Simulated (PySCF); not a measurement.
Identify the unknown among the candidates.

All candidates are C4H5ClO2.

| technique | computed result |
| --- | --- |
| 13C NMR | chemical shifts (computed TMS as zero) by class: 170.1 (1 C), 155.3 (1 C), 128.6 (1 C), 50.4 (1 C) ppm [GIAO PBE0/pcSseg-1] |
| NMR, other nuclei | isotropic shieldings of nuclei other than C and H, by class: -77 (1 O), 124 (1 O), 821 (1 Cl) ppm [GIAO PBE0/pcSseg-1] |
| 1H NMR | chemical shifts (computed TMS as zero) by class: 7.42 (1 H), 6.19 (1 H), 6.06 (1 H), 4.28 (2 H) ppm [GIAO PBE0/pcSseg-1] |
| Dipole | 2.48 D [PBE0/pcSseg-1] |
| Rotational structure | rotational constants A, B, C: 6.661, 0.790, 0.761 GHz [GFN2-xTB] |

The electronic properties come from PySCF, for the isolated species, density fitting. Levels stand in brackets. Geometry: GFN2-xTB, one conformer, isolated molecule. NMR values are class means; diastereotopic atoms form classes of their own.

Question: Which candidate is it?
A. `CO[C@H]1OC=C1Cl`
B. `C=C(OC)C(=O)Cl`
C. `O=C(O)/C=C/CCl`
D. `O=C1OC[C@@H]1CCl`
E. `CO/C=C\C(=O)Cl`

Answer: C. It is `O=C(O)/C=C/CCl`. Numbering: `[O:1]=[C:2]([OH:3])/[CH:4]=[CH:5]/[CH2:6][Cl:7]`. Its formula, C4H5ClO2, gives 2 degrees of unsaturation: 0 rings and 2 π bonds in the structure found. 4 carbons fall into 4 classes; from least to most shielded: carboxylic acid carbon [C2] (170.1 ppm), alkene CH carbon [C5] (155.3 ppm), alkene CH carbon [C4] (128.6 ppm), sp3 C–Cl carbon [C6] (50.4 ppm). Hydrogen classes from least to most shielded: 1 H on an alkene CH carbon, C5 (7.42 ppm), 1 H on an acid hydroxyl oxygen, O3 (6.19 ppm), 1 H on an alkene CH carbon, C4 (6.06 ppm), 2 H on an sp3 C–Cl carbon, C6 (4.28 ppm). The other shieldings belong to: -77 ppm, acid carbonyl oxygen [O1]; 124 ppm, acid hydroxyl oxygen [O3]; 821 ppm, alkyl chlorine [Cl7]. The optimised geometry has point group C1 and is an asymmetric top.

The others, at the same levels:
- `CO/C=C\C(=O)Cl` fails: its computed 13C shifts are 169.5 (1 C), 168.7 (1 C), 107.2 (1 C), 61.3 (1 C) ppm, 1H shifts are 6.77 (1 H), 5.13 (1 H), 4.00 (3 H) ppm and rotational constant A is 4.300 GHz (against 6.661 GHz).
- `C=C(OC)C(=O)Cl` fails: its computed 13C shifts are 175.6 (1 C), 159.8 (1 C), 101.5 (1 C), 56.9 (1 C) ppm, 1H shifts are 5.81 (1 H), 4.61 (1 H), 3.85 (3 H) ppm and rotational constant A is 3.397 GHz (against 6.661 GHz).
- `CO[C@H]1OC=C1Cl` fails: its computed 13C shifts are 163.1 (1 C), 120.1 (1 C), 112.6 (1 C), 58.5 (1 C) ppm, 1H shifts are 6.93 (1 H), 5.59 (1 H), 3.76 (3 H) ppm and rotational constant A is 4.174 GHz (against 6.661 GHz).
- `O=C1OC[C@@H]1CCl` fails: its computed 13C shifts are 171.0 (1 C), 66.3 (1 C), 60.1 (1 C), 49.7 (1 C) ppm, 1H shifts are 4.44 (1 H), 4.10 (1 H), 4.08 (1 H), 3.82 (1 H), 3.72 (1 H) ppm and rotational constant A is 5.314 GHz (against 6.661 GHz).

Each candidate is one conformer, not necessarily the lowest. The conformers computed, where there is a choice (atom-mapped SMILES and torsion angles):
- `[O:1]=[C:2]([OH:3])/[CH:4]=[CH:5]/[CH2:6][Cl:7]`: O1–C2–C4–C5 -1°, C4–C5–C6–Cl7 115°, H–O3–C2–O1 0°
- `[CH3:1][O:2]/[CH:3]=[CH:4]\[C:5](=[O:6])[Cl:7]`: C1–O2–C3–C4 178°, C3–C4–C5–O6 179°
- `[CH2:1]=[C:2]([O:3][CH3:4])[C:5](=[O:6])[Cl:7]`: C1–C2–O3–C4 0°, C1–C2–C5–O6 0°
- `[CH3:1][O:2][C@H:3]1[O:4][CH:5]=[C:6]1[Cl:7]`: C1–O2–C3–O4 74°
- `[O:1]=[C:2]1[O:3][CH2:4][C@@H:5]1[CH2:6][Cl:7]`: C4–C5–C6–Cl7 73°

Cost: 8 timed runs behind this (inputs of 12 atoms) took 15 s to 2.4 min of wall time each (median 42 s), on one thread of various Arm Neoverse and Intel Xeon processors (where recorded). Some hosts were shared, so the times are rough.
